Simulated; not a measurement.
Start from `[CH3][Al]([OH])[CH2]Cl` and change one atom or group to get `[CH3][Al]([AlH2])[CH2]Cl`.

PBE0-D4/def2-TZVP geometries, multiplicity 1. Each molecule was computed in one conformer, which needn't be the lowest. `[CH3][Al]([OH])[CH2]Cl` holds a close contact that its SMILES doesn't draw: Cl···Al 2.60 Å. `[CH3][Al]([AlH2])[CH2]Cl` holds a close contact that its SMILES doesn't draw: Cl···Al 2.50 Å.

```json
{"property": "HOMO energy (PBE/def2-TZVPP) / eV", "`[CH3][Al]([OH])[CH2]Cl`": "-6.36"}
{"property": "LUMO energy (PBE/def2-TZVPP) / eV", "`[CH3][Al]([OH])[CH2]Cl`": "-1.19"}
{"property": "HOMO–LUMO gap (B3LYP/def2-TZVPP) / eV", "`[CH3][Al]([OH])[CH2]Cl`": "6.91"}
{"property": "size of the dipole moment (PBE/def2-TZVPP) / D", "`[CH3][Al]([OH])[CH2]Cl`": "1.32"}
{"property": "LUMO energy (ωB97M-V/def2-TZVPP) / eV", "`[CH3][Al]([OH])[CH2]Cl`": "1.34"}
{"property": "HOMO energy (B3LYP/def2-TZVPP) / eV", "`[CH3][Al]([OH])[CH2]Cl`": "-7.44"}
```

Problem. What does the change do to each property? (Best estimate.)

Solution. The program gave:
```tsv
property	`[CH3][Al]([AlH2])[CH2]Cl`	shift
HOMO energy (PBE/def2-TZVPP) / eV	-5.59	0.77
LUMO energy (PBE/def2-TZVPP) / eV	-2.90	-1.71
HOMO–LUMO gap (B3LYP/def2-TZVPP) / eV	4.12	-2.79
size of the dipole moment (PBE/def2-TZVPP) / D	1.80	0.48
LUMO energy (ωB97M-V/def2-TZVPP) / eV	-0.52	-1.86
HOMO energy (B3LYP/def2-TZVPP) / eV	-6.44	1.00
```

With PBE0 the HOMO rises by 1.04 eV and the LUMO falls by 1.91 eV, so the gap narrows by about 2.95 eV. PBE moves the HOMO by 0.77 eV and ωB97M-V by 1.36 eV. Dipoles are sizes alone; their direction can turn.

B3LYP here is the variant with VWN-RPA as its local correlation; programs differ in this.

Positive LUMOs are unbound, so they and the gaps depend on the basis.

Wall times of runs on species here (11 to 12 atoms): PBE0-D4/def2-TZVPP single point (2 runs), 2.2 to 7 s each; wB97M-V/def2-TZVPP single point (2 runs), 6.5 to 26 s each; PBE0-D4/def2-TZVP relaxation (2 runs), 28 s to 3.5 min each. They ran on 4 threads of Arm Neoverse N1 or Intel Xeon Platinum 8488C. The hosts were shared, and the program was a development build.
